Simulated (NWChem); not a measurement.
```json
[
 {"": "A", "SMILES": "[F][Ge][SiH3]", "formula": "GeSiH3F, singlet", "geometry optimised at": "PBE0/def2-SVP"},
 {"": "B", "SMILES": "O[SiH](O)P", "formula": "SiPH5O2", "geometry optimised at": "B3LYP/6-31G* (spherical d)"},
 {"": "C", "SMILES": "C#CB1C=NC1", "formula": "C4H4BN", "geometry optimised at": "PBE0/def2-SVP"},
 {"": "D", "SMILES": "[CH3][AlH2]", "formula": "CH5Al", "geometry optimised at": "PBE0/def2-SVP"}
]
```

**Question.** Rank by dipole moment, lowest first, as NWChem gives it at PBE/pcseg-1. Flexible species stand in one conformer each, which need not be the lowest.

**Answer.** D (0.71 D), C (1.21 D), A (1.64 D), B (3.19 D)
